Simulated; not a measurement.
Computed with an electronic-structure code on PBE0-D4/def2-TZVP structures; ΔE is electronic, products minus reactants. CCSD(T)/CBS is the MP2 limit (def2-TZVPP, def2-QZVPP) plus CCSD(T) − MP2 in def2-TZVPP, frozen cores. This one scheme is used for every species. Functionals use def2-TZVPP. For Se outer-core shells are correlated without core-valence functions, which leaves a few kJ/mol of doubt a bond. Scalar relativity is left out up to krypton. One conformer a species, not always the lowest.

Reaction (ligand exchange at a B–O bond): `OB[SiH3]` + `C[SeH]` → `C[Se]B[SiH3]` + H₂O

```csv
level,ΔE (kcal/mol),difference from CCSD(T)/CBS
LDA (SPW92),6.3,1.5
PBE-D4,5.0,0.2
B97M-V,7.4,2.6
BHLYP-D4,8.8,4.0
BHLYP,10.9,6.1
CAM-B3LYP,11.4,6.6
HF/def2-SVP,16.5,11.7
CCSD(T)/def2-SVP,12.5,7.7
HF/def2-TZVPP,13.2,8.4
CCSD(T)/def2-TZVPP,6.1,1.3
CCSD(T)/CBS,4.8,0
```

(1) What do rigid-rotor, harmonic-oscillator terms from PBE0-D4/def2-TZVP frequencies (298.15 K, 1 bar) make of the CCSD(T)/CBS value? (An estimate is asked.)

Largest T1 diagnostic among the species: 0.014.

## Answers

(1) The calculation gave: ΔZPE = 0.0 kcal/mol, ΔH = +5.7 kcal/mol, ΔS = -11 J/(mol·K), ΔG = +6.5 kcal/mol.

The D4 term adds −2.0 kcal/mol with B3LYP and −1.1 kcal/mol with PBE0; it sums over pairs of atoms, weighted by their polarisabilities, and B3LYP, whose exchange is more repulsive, gets the larger term. At CCSD(T), def2-SVP lies +7.7 kcal/mol from the extrapolated value and def2-TZVPP +1.3 kcal/mol.

B3LYP here is the variant with VWN-RPA as its local correlation; programs differ in this.

CCSD(T)/CBS has its own doubt, a few kJ/mol and more with outer-core shells, so smaller differences from it don't rank the levels.

Wall-clock times of runs on species here (3 to 11 atoms): CCSD(T)/def2-SVP single point (4 runs), 0.15 to 7.5 s each; PBE0-D4/def2-TZVPP single point (4 runs), 0.2 to 3.5 s each; MP2/def2-QZVPP single point (3 runs), 9.5 to 27 s each; PBE0-D4/def2-TZVP vibrational analysis (4 runs), 0.8 s to 3.3 min each. They ran on 2 to 4 threads of AMD EPYC 7R43 or Arm Neoverse V1 (where recorded). Some hosts were shared with other jobs. The program was a development build.
